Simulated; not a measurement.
Reactions of C₄H₇AlO₃ (`[CH3][Al-]1([OH])[O]C=CC=[O+]1`).

Computed with an electronic-structure code on PBE0-D4/def2-TZVP structures; ΔE is electronic, products minus reactants. CCSD(T)/CBS adds triple-zeta CCSD(T) − MP2 to the extrapolated MP2 energy (def2 sets, frozen cores). This one scheme is used for every species. Double bonds are as drawn, so ΔE can hold a change between cis and trans. DFT in def2-TZVPP. For Br, Li outer-core shells are correlated without core-valence functions, which leaves a few kJ/mol of doubt a bond. Scalar relativity is left out up to krypton. Each species was taken in one conformer, which may not be the lowest. Close contacts that the SMILES don't draw, and that count in the energies: Cl···Al 2.60 Å in `[CH3][Al]([OH])[CH2]Cl`.

| reaction | ωB97X-V (eV) | CCSD(T)/CBS(def2) (eV) |
| --- | --- | --- |
| `[CH3][Al-]1([OH])[O]C=CC=[O+]1` + `COB(O)Cl` → `C[O][Al]([CH3])[OH]` + `O[B-]1(Cl)OC=CC=[O+]1` | 1.30 | 1.31 |
| `[CH3][Al-]1([OH])[O]C=CC=[O+]1` + CH₃NH₂ → `CN/C=C/C=O` + `[CH3][Al]([OH])[OH]` | 1.12 | 1.05 |
| `[CH3][Al-]1([OH])[O]C=CC=[O+]1` + `C[SiH2]B(O)Cl` → `C[SiH2][Al]([CH3])[OH]` + `O[B-]1(Cl)OC=CC=[O+]1` | 1.18 | 1.21 |
| `[CH3][Al-]1([OH])[O]C=CC=[O+]1` + `OB(Cl)CCl` → `[CH3][Al]([OH])[CH2]Cl` + `O[B-]1(Cl)OC=CC=[O+]1` | 1.51 | 1.52 |
| `[CH3][Al-]1([OH])[O]C=CC=[O+]1` + `OB(O)Cl` → `O[B-]1(Cl)OC=CC=[O+]1` + `[CH3][Al]([OH])[OH]` | 1.24 | 1.22 |
| `[CH3][Al-]1([OH])[O]C=CC=[O+]1` + `CCl` → `[CH3][Al]([OH])[CH2]Cl` + `O=C/C=C\O` | 2.65 | 2.64 |
| `[CH3][Al-]1([OH])[O]C=CC=[O+]1` + HBr → `[CH3][Al]([OH])[Br]` + `O=C/C=C\O` | 0.86 | 0.84 |
| `[CH3][Al-]1([OH])[O]C=CC=[O+]1` + H–F → `[CH3][Al]([OH])[F]` + `O=C/C=C\O` | 0.63 | 0.66 |
| `[CH3][Al-]1([OH])[O]C=CC=[O+]1` + `C[SiH](F)[SiH2]S` → `[CH3][Al-]1([CH3])[O]C=CC=[O+]1` + `O[SiH](F)[SiH2]S` | 0.34 | 0.36 |
| `[CH3][Al-]1([OH])[O]C=CC=[O+]1` + `[LiH]` → `[CH3][AlH][OH]` + `[Li-]1[O]C=CC=[O+]1` | -0.47 | -0.48 |

Largest T1 diagnostic: 0.018, for `O=C/C=C\O`.

Wall-clock times of runs on species here (2 to 17 atoms): PBE0-D4/def2-TZVPP single point (24 runs), 0.15 to 13 s each on 2 to 8 threads, plus one NVIDIA H100 GPU for 2 of the runs; PBE0-D4/def2-TZVP vibrational analysis (18 runs), 1.2 s to 4.7 min each on 2 to 8 threads, plus one NVIDIA H100 GPU for one of the runs. They ran on various AMD EPYC, Arm Neoverse and Intel Xeon processors (where recorded). Some hosts and some GPUs were shared, so the times are rough. The program was a development build.
